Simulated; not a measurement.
Mt, 109 electrons, occupied as [Rn] 5f14 6d9 (a chosen configuration; the ground configuration is not known). Calculated with a radial shooting solver on a logarithmic mesh with Libxc functionals: scalar-relativistic Kohn-Sham, BLYP, spin-polarised, spherical densities, point nucleus; open shells are filled with parallel spins first (spin-orbit coupling, left out, can overturn this in heavy ions).

Unscreened Slater integrals over Kohn-Sham orbitals (cm^-1). They are taken over the spin-up orbitals. Empty in this configuration: 7s.

\begin{tabular}{lr}
integral & value \\ \hline
F0(6d,6d) & 96067 \\
F2(6d,6d) & 49017 \\
F4(6d,6d) & 32086 \\
F0(6d,5f) & 124290 \\
F2(6d,5f) & 33767 \\
F4(6d,5f) & 16303 \\
G1(6d,5f) & 11835 \\
G3(6d,5f) & 10258 \\
G5(6d,5f) & 8160.6 \\
F0(6d,6p) & 115570 \\
F2(6d,6p) & 53006 \\
G1(6d,6p) & 57333 \\
G3(6d,6p) & 35794 \\
F0(6d,7s) & 80165 \\
G2(6d,7s) & 30415 \\
F0(5f,5f) & 255310 \\
F2(5f,5f) & 129560 \\
F4(5f,5f) & 86096 \\
F6(5f,5f) & 63861 \\
F0(5f,6p) & 182860 \\
F2(5f,6p) & 74229 \\
G2(5f,6p) & 37582 \\
G4(5f,6p) & 29513 \\
F0(5f,7s) & 92724 \\
G3(5f,7s) & 3526.9 \\
F0(6p,6p) & 155950 \\
F2(6p,6p) & 85279 \\
F0(6p,7s) & 88890 \\
G1(6p,7s) & 9458.7 \\
F0(7s,7s) & 71882 \\
\end{tabular}

Derived for the open shells (J is the average intra-shell exchange parameter used in DFT+U). 6d: Racah B = F2/49 - 5 F4/441 = 636.6 cm^-1, C = 35 F4/441 = 2546 cm^-1, C/B = 4.00, F4/F2 = 0.655, J = (F2 + F4)/14 = 5793 cm^-1.

Time and hardware: the calculation behind this took 0.41 s of wall time on one thread (processor not recorded).
